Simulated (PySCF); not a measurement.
**Cost of property runs on SMILES C=C(C)C=[Se], C₄H₆Se**

Cartesian coordinates in Å; atom numbers follow the order of the lines, from 1:
```xyz
11

C    -0.2505    1.3204    0.3597
C     0.0305    0.0479    0.0011
C    -1.0347   -0.9637   -0.2852
C     1.4307   -0.3258   -0.1012
Se    2.0653   -1.9102   -0.5482
H    -1.2801    1.6755    0.4566
H     0.5493    2.0377    0.5644
H    -0.9442   -1.8228    0.3974
H    -0.9191   -1.3695   -1.3018
H    -2.0371   -0.5271   -0.1827
H     2.1407    0.4812    0.1280
```

Runs (PySCF with density-fitted X2C routines, SCF included, shared hosts):
```csv
run,property,level,basis functions,hardware
1,NMR shieldings,"PBE0/pcJ-1 (dyall-v2z on Se), spin–orbit X2C",251,"1 thread of an Arm Neoverse V2, shared host"
2,NMR shieldings,"PBE0/pcJ-1 (dyall-v2z on Se), non-relativistic",251,"1 thread of an Arm Neoverse V2, shared host"
3,NMR shieldings,"PBE0/pcJ-1 (dyall-v2z on Se), scalar X2C",251,"1 thread of an Arm Neoverse V2, shared host"
4,spin–spin couplings from atom 5,"PBE0/pcJ-1 (dyall-v2z on Se), spin–orbit X2C",251,"1 thread of an Arm Neoverse V2, shared host"
5,spin–spin couplings from atom 5,"PBE0/pcJ-1 (dyall-v2z on Se), non-relativistic",251,"1 thread of an Arm Neoverse V2, shared host"
6,core binding energies (1 hole),"PBE0/pcJ-1 (dyall-v2z on Se), spin–orbit X2C",251,"1 thread of an Arm Neoverse V2, shared host"
```

Problem. Roughly how long does each take and how much memory does it need?

Solution. 
| run | wall time | peak memory (GiB) | scalar SCF cycles | cycles in spinor form |
| --- | --- | --- | --- | --- |
| 1 | 3.7 min | 1.4 | 13 | 10 |
| 2 | 47 s | 1.3 | 12 | 0 |
| 3 | 53 s | 1.3 | 13 | 0 |
| 4 | 2.6 min | 1.1 | 13 | 10 |
| 5 | 110 s | 1.1 | 12 | 2 |
| 6 | 110 s | 1.3 | 13 | 20 |

Times from shared hosts are rough. Couplings, EPR and core holes use the spinor form of the SCF at every level.
